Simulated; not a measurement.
Harmonic frequencies (cm⁻¹) at PBE0-D4/def2-TZVP from the program: 75, 114, 137, 227, 334, 489, 492, 597, 676, 724, 871, 975, 984, 1353, 1469, 1479, 1963, 3064, 3152, 3163, 3968.

Each molecule was computed in one conformer, which needn't be the lowest.

**Question.** Which molecule is it?
A. `C[O][AlH][SH]`
B. `C[S][AlH][OH]`
C. `[BH2][Ge]([F])([F])[AlH2]`
D. `O=C[BH][GeH3]`

**Answer.** B.

Wall-clock times of runs on species here: PBE0-D4/def2-TZVP vibrational analysis (4 runs), 54 s to 3 min each. They ran on 2 to 4 threads of Arm Neoverse V1 (where recorded). Some shared hosts; development build.
